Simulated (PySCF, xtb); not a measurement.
C₂H₁₀FNSi₂, SMILES CC[SiH2][Si@@H](N)F.

GFN2-xTB run with xtb at its own geometry gives an orbital gap of 4.50 eV and a dipole moment of 1.96 D.

Geometry: PBE0-D3(BJ)/def2-SVP. The structure was generated by enumeration; whether it is a known compound was not checked. The values are those of a single conformer.

Q: What does ωB97X/def2-TZVP (PySCF) give? (Estimate from the structure and the level; the computed values follow.)

A: gap 12.13 eV (levels -10.11 and 2.01 eV), dipole 2.39 D.
